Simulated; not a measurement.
The zinc ion Zn+, configuration [Ar] 3d10 4s0.75 4f0.25 (fractional occupations, a model configuration). Calculated with a radial shooting solver on a logarithmic mesh with Libxc functionals: scalar-relativistic Kohn-Sham, B86b exchange with PBE correlation, spin-polarised, spherical densities, finite nucleus; open shells are filled with parallel spins first; Fermi nuclear charge, rms radius 3.9283 fm.

X-ray form factor f0, the Fourier transform of the density (f0(0) = 29):

| sin(theta)/lambda (1/angstrom) | f0 (electrons) |
|---|---|
| 0.05 | 28.371 |
| 0.1 | 27.367 |
| 0.15 | 25.912 |
| 0.2 | 24.227 |
| 0.25 | 22.459 |
| 0.3 | 20.699 |
| 0.4 | 17.397 |
| 0.5 | 14.554 |
| 0.6 | 12.251 |
| 0.8 | 9.138 |
| 1 | 7.436 |
| 1.25 | 6.269 |
| 1.5 | 5.464 |
| 2 | 4.053 |

Timing: the run behind this took 0.3 s on one thread (processor not recorded).
